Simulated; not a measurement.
The actinium anion Ac- inside a hard spherical wall (all orbitals vanish at R), configuration held at [Rn] 6d2 7s2 and not refilled when levels cross. Calculated with a radial shooting solver on a logarithmic mesh with Libxc functionals: scalar-relativistic Kohn-Sham, PBEsol, spin-polarised, spherical densities, point nucleus; open shells are filled with parallel spins first (spin-orbit coupling, left out, can overturn this in heavy ions). Eigenvalues in eV for spin up, with the zero of energy where the potential of the charges vanishes at infinity; a dash marks a level that is unbound or too diffuse for the functional's potential to be trusted. A positive occupied level is held by the wall or, in an anion where self-interaction has pushed it up, behind a barrier. The pressure on the wall is -dE/dV.

[
 {"R (bohr)": "20", "E (hartree)": "-25697.4562", "kinetic (hartree)": "29857.030", "e(6s)": "-35.925", "e(6p)": "-15.573", "e(7s)": "-0.292", "e(6d)": "1.616", "e(7p, empty)": "1.651", "e(7d, empty)": "2.472", "pressure (GPa)": "0.00123"},
 {"R (bohr)": "15", "E (hartree)": "-25697.4541", "kinetic (hartree)": "29857.032", "e(6s)": "-35.653", "e(6p)": "-15.309", "e(7s)": "-0.113", "e(6d)": "1.832", "e(7p, empty)": "1.960", "e(7d, empty)": "3.623", "pressure (GPa)": "0.00883"},
 {"R (bohr)": "12", "E (hartree)": "-25697.4485", "kinetic (hartree)": "29857.056", "e(6s)": "-35.242", "e(6p)": "-14.909", "e(7s)": "0.157", "e(6d)": "2.162", "e(7p, empty)": "2.419", "e(7d, empty)": "5.064", "pressure (GPa)": "0.0610"},
 {"R (bohr)": "10", "E (hartree)": "-25697.4340", "kinetic (hartree)": "29857.122", "e(6s)": "-34.576", "e(6p)": "-14.266", "e(7s)": "0.616", "e(6d)": "2.698", "e(7p, empty)": "3.172", "e(7d, empty)": "6.998", "pressure (GPa)": "0.297"},
 {"R (bohr)": "8", "E (hartree)": "-25697.3803", "kinetic (hartree)": "29857.346", "e(6s)": "-33.073", "e(6p)": "-12.835", "e(7s)": "1.803", "e(6d)": "3.951", "e(7p, empty)": "5.073", "e(7d, empty)": "11.123", "pressure (GPa)": "1.83"},
 {"R (bohr)": "4", "E (hartree)": "-25695.3797", "kinetic (hartree)": "29864.879", "e(6s)": "-19.622", "e(6p)": "-0.310", "e(7s)": "25.091", "e(6d)": "19.805", "e(7p, empty)": "38.739", "e(7d, empty)": "61.714", "pressure (GPa)": "351"},
 {"R (bohr)": "3.5", "E (hartree)": "-25693.6089", "kinetic (hartree)": "29871.470", "e(6s)": "-13.513", "e(6p)": "6.140", "e(7s)": "41.230", "e(6d)": "29.111", "e(7p, empty)": "59.537", "e(7d, empty)": "88.540", "pressure (GPa)": "965"},
 {"R (bohr)": "2.5", "E (hartree)": "-25680.1351", "kinetic (hartree)": "29917.215", "e(6s)": "17.005", "e(6p)": "43.395", "e(7s)": "135.97", "e(6d)": "82.508", "e(7p, empty)": "172.00", "e(7d, empty)": "222.38", "pressure (GPa)": "11200"},
 {"R (bohr)": "2", "E (hartree)": "-25652.8194", "kinetic (hartree)": "30004.139", "e(6s)": "68.318", "e(6p)": "108.41", "e(7s)": "284.29", "e(6d)": "168.40", "e(7p, empty)": "339.06", "e(7d, empty)": "408.57", "pressure (GPa)": "54300"},
 {"R (bohr)": "1.5", "E (hartree)": "-25554.3651", "kinetic (hartree)": "30292.329", "e(6s)": "244.05", "e(6p)": "318.61", "e(7s)": "699.11", "e(6d)": "414.25", "e(7p, empty)": "789.42", "e(7d, empty)": "885.22", "pressure (GPa)": "389000"}
]

Run times: 10 timed runs behind this took 0.43 to 0.53 s of wall time each (median 0.44 s), on one thread (processor not recorded).
